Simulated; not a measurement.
Reaction (cleavage of the Si–Si bond): `O=C[SiH]([SiH3])[SiH3]` + `[OH][GeH]` → `[SiH3][O][GeH]` + `O=C[SiH2][SiH3]`

Gas-phase electronic energies from the program, PBE0-D4/def2-TZVP geometries. CCSD(T)/CBS is the MP2 limit (def2-TZVPP, def2-QZVPP) plus CCSD(T) − MP2 in def2-TZVPP, frozen cores. Functionals use def2-TZVPP. For Ge outer-core shells are correlated without core-valence functions, which leaves a few kJ/mol of doubt a bond. Scalar relativity is left out up to krypton. Each species was taken in one conformer, which may not be the lowest.

```csv
level,ΔE (kJ/mol)
r2SCAN-D4,-70.9
ωB97X-V,-78.4
ωB97M-V,-82.1
PBE0,-64.9
HF/def2-TZVPP,-112.9
MP2/def2-TZVPP,-85.8
HF/def2-QZVPP,-115.3
MP2/def2-QZVPP,-86.4
```

What does CCSD(T)/CBS give? (An estimate is asked.)

Computed: -79.8 kJ/mol. The listed levels differ from it by 8.9, 1.4, -2.3, 14.9, -33.1, -6.0, -35.5, -6.6 kJ/mol.

Largest T1 diagnostic among the species: 0.016.

In def2-TZVPP, CCSD(T) changes the Hartree–Fock value by +32.7 kJ/mol (the triples alone add +5.0 kJ/mol) and MP2 changes it by +27.2 kJ/mol. The D4 term adds +4.7 kJ/mol with B3LYP and +3.0 kJ/mol with PBE0; it sums over pairs of atoms, weighted by their polarisabilities, and B3LYP, whose exchange is more repulsive, gets the larger term. From PBE to PBE0 (25 % exact exchange), in def2-TZVPP and without D4, ΔE moves by −8.7 kJ/mol.

B3LYP here is the variant with VWN-RPA as its local correlation; programs differ in this.

CCSD(T)/CBS has its own doubt, a few kJ/mol and more with outer-core shells, so smaller differences from it don't rank the levels.

Wall times of runs on species here (4 to 13 atoms): CCSD(T)/def2-QZVPP single point, 2 s on one NVIDIA H100 GPU, with 2 threads; B97M-V/def2-TZVPP single point (3 runs), 2.8 to 11 s each on 2 threads; MP2/def2-QZVPP single point (3 runs), 17 to 37 s each on 2 to 4 threads; PBE0-D4/def2-TZVP vibrational analysis (3 runs), 14 s to 2.3 min each on 2 threads. They ran on various AMD EPYC and Arm Neoverse processors (where recorded). Some hosts and some GPUs were shared with other jobs. The program was a development build.
